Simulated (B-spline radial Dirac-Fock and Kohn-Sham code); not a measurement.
No³⁺: non-radiative channels of the N2 vacancy

System: No³⁺ in the configuration [Rn] 5f13.

These are calculated numbers from a radial atomic solver; the model is independent-particle radiative and Coulomb Auger rates from relativistic LDA hole-state orbitals, with Dirac-Fock energies. Kinetic energies are configuration averages from the vacuum level; the two-hole energies are estimated from single-hole states.

| transition | kinetic energy (eV) | width (meV) | share (%) |
| --- | --- | --- | --- |
| N2-N4N6 | – | 488 | 3.9 |
| N2-N4N7 | – | 1860 | 14.9 |
| N2-N3O3 | 61.98 | 315 | 2.5 |
| N2-N5N6 | – | 1160 | 9.2 |
| N2-N5N7 | – | 316 | 2.5 |
| N2-N4O1 | 186.1 | 731 | 5.8 |
| N2-N3O5 | 209.9 | 271 | 2.2 |
| N2-N4O2 | 275.3 | 617 | 4.9 |
| N2-N5O2 | 348.8 | 506 | 4.0 |
| N2-N4O3 | 386.2 | 617 | 4.9 |
| N2-N4O4 | 518.5 | 314 | 2.5 |
| N2-N4O5 | 534.6 | 416 | 3.3 |
| N2-N4O7 | 686.1 | 264 | 2.1 |
| N2-N6O2 | – | 435 | 3.5 |
| N2-N7O2 | – | 654 | 5.2 |
| N2-N7O4 | – | 321 | 2.6 |

A dash stands for an energy that rests on an unreliable hole state.

Coster-Kronig rates are the weakest part of this model and often come out 1.5 to 2.5 times too large. Super-Coster-Kronig decay this fast strains the one-particle picture, and such widths tend to come out too large. The listed channels hold 74 % of the non-radiative rate. Summed by principal shells, of 12.5 eV in all: NNO 56.2 %, NNN 32.6 %, NNP 5.6 %, NOO 4.8 %, NOP 0.7 %.
